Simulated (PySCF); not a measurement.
Choosing a molecule for a target property.

All species are isolated and taken at one optimised geometry, non-relativistic unless stated; the electronic structure was computed with PySCF and density fitting.

Dipoles, sizes and rotational constants follow the conformer. The torsions of the flexible species, by atom-mapped SMILES:
- `[CH3:1][CH:2]([CH3:3])[c:4]1[cH:5][cH:6][p:7][c:8]([Cl:9])[p:10]1`: C1–C2–C4–C5 -112°
- `[CH3:1][O:2][c:3]1[cH:4][n:5][n:6]([SiH:7]([CH3:8])[CH3:9])[n:10]1`: C1–O2–C3–C4 -179°, N5–N6–Si7–C8 -89°
- `[CH3:1][CH:2]([CH3:3])[n:4]1[cH:5][p:6][cH:7][c:8]1[Cl:9]`: C1–C2–N4–C5 62°
- `[CH2:1]=[C:2]1[C:3](=[CH2:4])[CH:5]([CH2:6][F:7])[C:8]1=[CH2:9]`: C3–C5–C6–F7 -79°
- `[CH2:1]=[CH:2][C:3](=[CH2:4])[C:5](=[CH2:6])/[CH:7]=[CH:8]\[F:9]`: C1–C2–C3–C4 -179°, C2–C3–C5–C6 75°, C3–C5–C7–C8 11°

Question: Wanted: dipole moment above 3.5 D (PBE0/pcSseg-1) and HOMO–LUMO gap below 6.4 eV (PBE0/pcSseg-1), at GFN2-xTB geometries. Which candidate meets both?
A. `COC1=NN([SiH](C)C)N=C1`
B. `C=CC(=C)C(=C)/C=C\F`
C. `CC(C)c1ccpc(Cl)p1`
D. `C=C1C(=C)C(CF)C1=C`
E. `CC(C)n1cpcc1Cl`

Answer: C. Computed values:
```csv
species,dipole moment,HOMO–LUMO gap
C=CC(=C)C(=C)/C=C\F,1.22 D,5.57 eV
COC1=NN([SiH](C)C)N=C1,1.44 D,6.73 eV
C=C1C(=C)C(CF)C1=C,1.69 D,4.88 eV
CC(C)n1cpcc1Cl,3.38 D,6.03 eV
CC(C)c1ccpc(Cl)p1,3.58 D,5.03 eV
```

Timing: 5 timed runs behind this (PBE0/pcSseg-1 NMR shielding; inputs of 18 to 21 atoms) took 53 s to 2.1 min of wall time each (median 87 s), on one thread of various Arm Neoverse and Intel Xeon processors. The hosts were shared, so the times are rough.
